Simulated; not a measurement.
C₂H₇BFSb (`CB[CH](F)[SbH2]`), relaxed with RKS PBE0-D4/def2-TZVP in the Gaussian-basis code of the program from a PBE-D4/def2-SVP geometry. The force threshold is 0.005 eV/Å; the program also tests the step.

Charge 0, multiplicity 1. Sb: def2 effective core potential.

Start:

```xyz
12

C     0.949   -1.120   -0.864
B    -0.392   -0.828   -0.060
C    -1.136    0.485   -0.197
F    -2.403    0.640    0.260
Sb    0.402    0.863    1.705
H     1.727   -1.631   -0.259
H     1.407   -0.237   -1.356
H     0.679   -1.837   -1.672
H    -0.923   -1.696    0.615
H    -0.864    1.320   -0.875
H     1.312    1.929    0.683
H    -0.757    2.110    2.020
```

Question: How much energy does the relaxation release, and in how many steps? (An estimate is asked.)

Answer: The calculation gave: 7.47 kJ/mol, in 14 steps.

Question: Which bonds change most? (Estimate.)

Answer: The calculation gave: C3–Sb5 from 2.475 to 2.320 Å; B2–Sb5 from 2.570 to 2.717 Å; Sb5–H12 from 1.732 to 1.705 Å; Sb5–H11 from 1.734 to 1.708 Å.

Question: Give the relaxed structure. (An estimate is asked.)

Answer: Computed: 
```xyz
12

C     0.943   -1.111   -0.877
B    -0.421   -0.899   -0.130
C    -1.089    0.456   -0.088
F    -2.373    0.569    0.374
Sb    0.279    0.970    1.715
H     1.687   -1.630   -0.268
H     1.394   -0.204   -1.288
H     0.737   -1.784   -1.720
H    -0.946   -1.797    0.467
H    -0.881    1.258   -0.795
H     1.371    1.819    0.712
H    -0.703    2.352    1.899
```

Wall-clock times of runs on this molecule (12 atoms): PBE0-D4/def2-SVP single point, 1.1 s; PBE0-D4/def2-TZVP relaxation, 60 s; PBE0-D4/def2-TZVP vibrational analysis, 3 min. They ran on 4 threads (processor not recorded). The program was a development build.
